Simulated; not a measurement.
Results of a calculation; reference values are marked as such.
Removal energies from the mendelevium ion Md+, [Rn] 5f14, by Delta-SCF beside the eigenvalue of the level emptied. Level of theory: scalar-relativistic Kohn-Sham, LDA (Slater exchange, Perdew-Wang correlation), spin-polarised, spherical densities, finite nucleus; Fermi nuclear charge, rms radius of each element as measured or else 0.836 A^(1/3) + 0.57 fm (a radial shooting solver on a logarithmic mesh with Libxc functionals). Open shells are filled with parallel spins first.

removed from          final configuration  Delta-SCF (eV)  -eigenvalue (eV)
5f                              [Rn] 5f13          13.609             7.231
6p                          [Hg] 5f14 6p5          33.919            28.400
6s            [Xe] 4f14 5d10 5f14 6s1 6p6          70.120            63.979
5d             [Xe] 4f14 5d9 5f14 6s2 6p6          149.56            142.41

Timing: 5 timed runs behind this needed 0.33 to 0.35 s of wall time each (median 0.34 s), on one thread (processor not recorded).
